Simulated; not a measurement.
Process, species as SMILES: CC/C=C(\C)CC → C[CH]/C=C(\C)CC + H atom (the C-H bond at the site shown breaks; other sites are not compared here)
Geometries: B3LYP-D3(BJ)/def2-TZVP minima from the program, one conformer each, not searched for the lowest. Frequencies are from the program. Markedly spin-contaminated UHF reference, which strains HF, MP2 and, less, CCSD(T): C[CH]/C=C(\C)CC.

Quantity: bond dissociation energy (enthalpy at 298 K, with B3LYP-D3(BJ) rigid-rotor harmonic-oscillator terms), in kcal/mol. Valence correlation only, unless marked. UHF or UKS for open shells. No spin-orbit coupling. Non-relativistic. 

```json
[
 {"level": "HF/6-31G*", "program": "unnamed code", "bond dissociation energy (kcal/mol)": "55.8"},
 {"level": "HF/cc-pVQZ", "program": "unnamed code", "bond dissociation energy (kcal/mol)": "55.9"},
 {"level": "PBE-D3(BJ)/def2-TZVPD", "program": "unnamed code + dftd3", "bond dissociation energy (kcal/mol)": "76.7"},
 {"level": "BLYP-D4/def2-TZVPD", "program": "unnamed code + dftd4", "bond dissociation energy (kcal/mol)": "76.9"},
 {"level": "B3LYP/def2-TZVPD", "program": "unnamed code", "bond dissociation energy (kcal/mol)": "78.2"},
 {"level": "PBE0/6-31G*", "program": "unnamed code", "bond dissociation energy (kcal/mol)": "78.3"},
 {"level": "PBE0-D4/def2-TZVPD", "program": "unnamed code + dftd4", "bond dissociation energy (kcal/mol)": "77.6"},
 {"level": "PBE0/def2-TZVPD", "program": "unnamed code", "bond dissociation energy (kcal/mol)": "77.2"},
 {"level": "r2SCANh-D4/def2-TZVPD", "program": "unnamed code + dftd4", "bond dissociation energy (kcal/mol)": "75.3"},
 {"level": "HSE06-D3(BJ)/def2-TZVPD", "program": "unnamed code + dftd3", "bond dissociation energy (kcal/mol)": "77.5"},
 {"level": "HSE06/def2-TZVPD", "program": "unnamed code", "bond dissociation energy (kcal/mol)": "77.2"},
 {"level": "CAM-B3LYP-D3(BJ)/def2-TZVPD", "program": "unnamed code + dftd3", "bond dissociation energy (kcal/mol)": "80.1"},
 {"level": "B2GP-PLYP-D3(BJ)/def2-TZVPD", "program": "unnamed code + dftd3", "bond dissociation energy (kcal/mol)": "81.4"},
 {"level": "B2GP-PLYP-D4/def2-TZVPD", "program": "unnamed code + dftd4", "bond dissociation energy (kcal/mol)": "81.4"},
 {"level": "B2PLYP/def2-TZVPD", "program": "unnamed code", "bond dissociation energy (kcal/mol)": "80.2"},
 {"level": "PBE-QIDH/def2-TZVPD", "program": "unnamed code", "bond dissociation energy (kcal/mol)": "80.7"},
 {"level": "SCS-MP2/6-31G", "program": "unnamed code", "bond dissociation energy (kcal/mol)": "79.9"},
 {"level": "SCS-MP2/6-31G*", "program": "unnamed code", "bond dissociation energy (kcal/mol)": "83.3"},
 {"level": "CCSD(T)/6-31G*", "program": "unnamed code", "bond dissociation energy (kcal/mol)": "76.1"},
 {"level": "CCSD(T)/cc-pVTZ", "program": "unnamed code", "bond dissociation energy (kcal/mol)": "83.2"}
]
```
